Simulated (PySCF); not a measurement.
Here is a job for PySCF, on F3Si–O–SiH2Cl with one Si–H bond (the last H) stretched to 2.4 times its length. The SCF reference is closed-shell RHF, which describes such a nearly broken bond poorly, so its charges and orbital energies aren't those of the normal molecule.
```python
from pyscf import gto, scf, mcscf
import numpy

mol = gto.M(
    atom='''
Si    1.15548573   -0.45155299    0.61886676
F     1.10393618   -2.00289227    0.89784197
F     1.94331771   -0.25299094   -0.73183991
F     1.98678628    0.22912850    1.76954011
O    -0.28854291    0.17965576    0.57490068
Si   -1.81026276    0.44861094    0.02769441
Cl   -1.71005697    0.94663602   -1.89082069
H    -2.52380340   -0.80615301    0.20866684
H    -2.83291579    3.11132632    2.03565292
''',
    basis='sto-3g',
    verbose=4,
)

mf = scf.RHF(mol)
mf.kernel()
mc = mcscf.CASSCF(mf, 3, 2)
mc.fix_spin_(ss=0.0)
mc = mc.newton()
mc.kernel()
occ = numpy.linalg.eigvalsh(mc.fcisolver.make_rdm1(mc.ci, mc.ncas, mc.nelecas))[::-1]
ss = mc.fcisolver.spin_square(mc.ci, mc.ncas, mc.nelecas)[0]
print('natural occupations', occ.round(4), ' <S^2>', round(ss, 4))
```

Q: What is the computed SCF-reference Mulliken (on the basis functions themselves) charges in atom order (CASSCF(2,3)/STO-3G (PySCF))?

A: Si1 1.43, F2 -0.36, F3 -0.35, F4 -0.35, O5 -0.67, Si6 0.91, Cl7 -0.37, H8 -0.13, H9 -0.10

Q: Give the SCF-reference HOMO energy at the level CASSCF(2,3)/STO-3G.

A: -4.46 eV

Q: What is the computed number of basis functions (CASSCF(2,3)/STO-3G)?

A: 49

Q: Estimate the total energy that CASSCF(2,3)/STO-3G returns for this input.

A: -1394.9363 Eh
